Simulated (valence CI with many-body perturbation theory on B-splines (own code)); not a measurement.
Results of a calculation; reference values are marked as such.
Sn XLVI: what the settings do

Method: valence CI with perturbative core correlation (CI+MBPT): three valence electrons over a frozen Dirac-Fock core [He], radial functions for each j: 6 s, 6 p, 5 d, 3 f, 1 g, with the one-electron correlation potential Σ1, the two-electron term Σ2, the three-electron term Σ3, Breit, model QED; selected CI, second order for the rest, scaled by the run's own slope (own B-spline code, finite nucleus).

No measured spectrum was set against this ion. As an estimate, large intervals hold to a few tenths of a per cent, small ones and those within an open d or f shell to about a per cent.

The reference run has the lowest level (2s^2 2p1/2) J=1/2 and an ionisation energy of 7785.70 eV. Its largest variational space holds 3959 state functions.

Levels are named by their leading jj configuration (3d3/2^4 stands for four electrons in 3d with j = 3/2), which in mixed levels can hold well under half, so a name can repeat and another be missing. Letters in brackets count levels of one name in rising energy.

Changed runs:
A. selection threshold (hartree) 2e-08 → 1e-05; scale of Σ1 1 → 0; scale of Σ2 1 → 0; three-electron term on → off
B. correlating orbitals by l 3 3 3 2 1 → 4 4 3 0 0; highest l with Σ1, explicit Σ2 and valence Breit (higher l get mean screening factors) 3 → 2
C. cutoff of virtual states (hartree) 5000 → 128000
D. scale of Σ1 1 → -1 (bad on purpose)

Excitation energies of the reference run in cm⁻¹, and shifts in cm⁻¹:

| Level | Reference | A | B | C | D |
| --- | --- | --- | --- | --- | --- |
| (2s 2p1/2^2) J=1/2 | 1171760 | +2601 | -97 | +116 | +3894 |
| (2s^2 2p3/2) J=3/2 | 2062550 | -599 | -35 | +69 | -1231 |
| (2s 2p1/2 2p3/2) J=3/2 [a] | 2883020 | +1493 | -746 | +178 | +2629 |
| (2s 2p1/2 2p3/2) J=5/2 | 3118530 | +1895 | +238 | +181 | +2614 |
| (2s 2p1/2 2p3/2) J=3/2 [b] | 3489460 | +3093 | +1275 | +183 | +2618 |
| (2s 2p1/2 2p3/2) J=1/2 | 3501910 | +3984 | +774 | +182 | +2666 |
| (2p1/2^2 2p3/2) J=3/2 | 4759770 | +6531 | +474 | +287 | +6461 |
| (2s 2p3/2^2) J=5/2 | 5093320 | +1188 | +107 | +245 | +1339 |
| (2s 2p3/2^2) J=1/2 | 5635850 | +1715 | +954 | +248 | +1312 |
| (2s 2p3/2^2) J=3/2 | 5644790 | +3333 | +1207 | +249 | +1342 |
| (2p1/2 2p3/2^2) J=3/2 | 6593510 | +5895 | +66 | +353 | +5285 |
| (2p1/2 2p3/2^2) J=5/2 | 6742690 | +5537 | +1053 | +354 | +5272 |
| Ionisation energy (eV) | 7785.70 | -0.28 | -0.13 | +0.02 | -0.80 |

Cost: 5 timed runs behind this took 5.4 to 6.5 s of wall time each (median 6 s), on one thread of Arm Neoverse V1. The hosts were shared with other jobs.
